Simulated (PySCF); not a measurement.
Species: `CC(=O)C[P@@]1(=O)C[C@H]1C`. The columns A, B, C and D hold Mulliken, IAO, Hirshfeld and ESP-fitted charges (e) of one PBE0/pcSseg-1 density (PySCF), in a shuffled order. Coordinates in Å (PBE0-D3(BJ)/def2-SVP); the density's dipole moment is (-1.14, -0.51, 2.38) D.

```csv
atom,x,y,z,A,B,C,D
C1,2.779,0.463,-0.963,-0.586,-0.123,-0.477,-0.281
C2,1.710,0.850,0.016,+0.729,+0.172,+0.397,+0.151
O3,1.398,1.991,0.255,-0.499,-0.232,-0.412,-0.348
C4,0.974,-0.303,0.684,-0.690,-0.113,-0.557,-0.461
P5,-0.205,-1.064,-0.484,+0.692,+0.406,+1.448,+0.900
O6,0.433,-1.778,-1.635,-0.585,-0.385,-0.882,-0.596
C7,-1.723,-1.496,0.361,-0.451,-0.125,-0.538,-0.384
C8,-1.770,-0.195,-0.506,+0.032,-0.067,-0.362,-0.504
C9,-2.065,1.145,0.117,-0.461,-0.111,-0.407,-0.187
H10,3.159,1.353,-1.479,+0.157,+0.053,+0.164,+0.142
H11,3.605,-0.040,-0.434,+0.164,+0.057,+0.162,+0.140
H12,2.369,-0.270,-1.678,+0.197,+0.050,+0.182,+0.180
H13,1.664,-1.114,0.967,+0.235,+0.061,+0.173,+0.184
H14,0.443,0.067,1.571,+0.211,+0.056,+0.172,+0.173
H15,-1.777,-1.368,1.448,+0.163,+0.052,+0.158,+0.158
H16,-2.299,-2.351,-0.008,+0.170,+0.059,+0.171,+0.177
H17,-2.287,-0.370,-1.460,+0.097,+0.057,+0.165,+0.172
H18,-1.487,1.310,1.037,+0.146,+0.041,+0.141,+0.114
H19,-3.134,1.226,0.371,+0.138,+0.044,+0.143,+0.126
H20,-1.812,1.962,-0.573,+0.142,+0.049,+0.158,+0.142
```

Question: Which column most likely holds the ESP-fitted charges?

Answer: A. Σ q r misses the density's dipole by 0.04 D (A), 0.65 D (C), 0.66 D (B), 0.79 D (D). Charges fitted to the outside potential are the only set here that is tied to the molecule's multipoles.

Question: And the Hirshfeld charges?

Answer: B. The mean sizes are 0.116 e (B), 0.276 e (D), 0.327 e (A), 0.363 e (C), and Hirshfeld charges are commonly the smallest of these schemes.

As computed, A = ESP-fitted, B = Hirshfeld, C = IAO, D = Mulliken. Hydrogens on carbon: ESP-fitted +0.10 to +0.23, Hirshfeld +0.04 to +0.06, IAO +0.14 to +0.18, Mulliken +0.11 to +0.18 e.

The IAO scheme projects the occupied orbitals on a minimal set of polarised atomic orbitals and counts the electrons in each atom's part of it. The Mulliken scheme counts on each atom the diagonal of the density matrix times the overlap matrix over that atom's basis functions.

Geometry: PBE0-D3(BJ)/def2-SVP, one conformer, isolated molecule.

Shape of the structure used: `[CH3:1][C:2](=[O:3])[CH2:4][P@@:5]1(=[O:6])[CH2:7][C@H:8]1[CH3:9]`: C1–C2–C4–P5 -75°, C2–C4–P5–O6 67°.

Run time: the PBE0/pcSseg-1 NMR shielding run behind this (20 atoms in its input) needed 35 s on one thread of Intel Xeon 6975P-C, with a peak memory of 0.96 GiB. The host was shared, so the time is rough.
